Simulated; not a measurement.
Starting geometry of a relaxation: SiF3, start shape: trigonal planar.

```xyz
4

Si     0.0000     0.0000     0.0000
F      1.6916     0.0000     0.0000
F     -0.8458     1.4650     0.0000
F     -0.8458    -1.4650     0.0000
```
Charge 0, spin multiplicity 2.

Problem. Does this structure survive relaxation with r2SCAN0/def2-TZVP, unrestricted, and what comes out?

Solution. After 5 energy evaluations the energy has fallen by 10.3 kcal/mol and the intended bonds are there, in a shape that is trigonal planar. The end point (D3h): saddle of order 1 or more (892i, 23i, 23i cm⁻¹; values under 40i may be noise). The lowest imaginary mode moves mainly Si1, F2, F3, F4. The symmetry of the start probably held the run here.
Followed downhill from there, the structure relaxes by a further 38.9 kcal/mol and now the bonds are those of the previous point, in a shape that is pyramidal, angles summing to 323° (now against before: sorted bond angles differing by up to 12°). The end point (C3v): minimum.

Final geometry:
```xyz
4

Si     0.0000     0.0000     0.4001
F      1.4659     0.0000    -0.1652
F     -0.7329     1.2695    -0.1653
F     -0.7329    -1.2695    -0.1653
```

At the end point <S²> = 0.75. Bonds are judged by distance (1.2 times the sum of covalent radii, 1.32 for bridging hydrogen, 1.5 where pieces are held stiffly; atoms across a flat four-ring of two O, N, S or halogen bridges, and doubly bridged s-block atoms, are not joined).
